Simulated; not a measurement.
CH7GaO2, closed shell: at the end structure of a reaction step.

The input file, in.yaml:

```yaml
crystal:
  periodic: [false, false, false]
  atoms:
    - {symbol: Ga, position_ang: [-0.620254, 0.003308, 0.165537]}
    - {symbol: H, position_ang: [1.220638, 1.789044, -1.127166]}
    - {symbol: O, position_ang: [-1.329600, 0.363830, -1.442906]}
    - {symbol: O, position_ang: [-1.196027, 1.154199, 1.399121]}
    - {symbol: H, position_ang: [1.716732, 1.790646, -0.566907]}
    - {symbol: C, position_ang: [0.594674, -1.452602, 0.605447]}
    - {symbol: H, position_ang: [-1.078933, -0.245243, -2.139420]}
    - {symbol: H, position_ang: [-1.796477, 1.810031, 1.037162]}
    - {symbol: H, position_ang: [0.091881, -2.415292, 0.494694]}
    - {symbol: H, position_ang: [0.938398, -1.354256, 1.635258]}
    - {symbol: H, position_ang: [1.458967, -1.443665, -0.060817]}
basis:
  gaussian: {orbitals: def2-TZVPP}
hamiltonian: {xc: {name: B2PLYP}}
```

Launched with

```bash
dft run in.yaml --threads 8 --pin off --events-out ev --progress --plain --max-ram 19148MiB
```

The run's output:

```
Functional definition: B2PLYP
  name "B2PLYP"
  cite "Grimme, J. Chem. Phys. 124, 034108 (2006) doi:10.1063/1.2148954"
  cite "Becke, Phys. Rev. A 38, 3098 (1988) doi:10.1103/PhysRevA.38.3098"
  cite "Lee, Yang & Parr, Phys. Rev. B 37, 785 (1988) doi:10.1103/PhysRevB.37.785"
  parameter a = 0.53
  parameter c = 0.27
  exchange = (1 - a)*b88_x + a*exact_x
  correlation = (1 - c)*lyp_c + c*(mp2_os + mp2_ss)
1438 factors; integrals over basis functions are off by at most 9.5e-4 eV
mean field evaluation 1: about -57594.8151 eV, gradient 7.7e1 eV
mean field evaluation 2: about -57594.8867 eV, gradient 7.7e1 eV
mean field evaluation 4: about -57604.8453 eV, gradient 9.6e0 eV
mean field evaluation 8: about -57605.0362 eV, gradient 3.6e-1 eV
mean field evaluation 16: about -57605.0364 eV, gradient 1.1e-4 eV
mean field -57605.03639113 eV, -2116.9460412780 hartree, gradient 5.8e-6 eV, S^2 0.000000; 0 other end points of the search recorded, 0 dependent functions left out
12 core orbitals not correlated: weight in the atoms' cores, before any rotation towards them, 1.000 or more for the frozen orbitals, at most 0.000 for the correlated occupied ones
reference -57605.03657086 eV, -2116.9460478830 hartree; 18, 18 occupied and 209, 209 virtual orbitals, 1438 factors
second order -30.72163636 eV of doubles, -0.00000000 eV of singles
Total energy: -57613.33141268 eV, -2117.2508776974 hartree
```

The lines “mean field evaluation” count trial sets of orbitals through the whole run, from several starts and some on an approximate energy, so they need not fall steadily or lie above the final value.

Hardware: 8 CPU threads of an Intel Xeon 6975P-C, shared host. Wall time 1.5 s; peak host memory 0.6 GiB.
